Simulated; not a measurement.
Problem. These are the eigenvalues of the occupied orbitals of an atom or ion with whole-number occupations (hartree). Calculated with a radial shooting solver on a logarithmic mesh with Libxc functionals: Dirac Kohn-Sham, PBE, spin-unpolarised, spherical densities, point nucleus.

1s1/2: -4104.595
2s1/2: -816.4205
2p1/2: -788.9831
2p3/2: -662.7722
3s1/2: -255.4549
3p1/2: -243.1959
3p3/2: -213.8799
3d3/2: -194.6014
3d5/2: -188.5839
4s1/2: -108.7066
4p1/2: -103.2456
4p3/2: -94.34466
4d3/2: -85.80606
4d5/2: -84.02018
4f5/2: -73.66427
4f7/2: -73.13307

Which element is it, and in what charge state? The configuration may be excited. Open shells, if any, are shared by 2j + 1.

Solution. Z = 90, thorium, charge +43: Th43+ in [Kr] 4d10 4f1. The list shows which subshells hold electrons but not how many an open one holds; the 1s level, -4104.6 hartree, gives Z - s = 90.6 by -(Z - s)^2/2, which with screening and relativity narrows Z to a few neighbours, and the depths of the outer levels then fix element, charge and occupations together.

The run behind this took 0.12 s of wall time on one thread (processor not recorded).
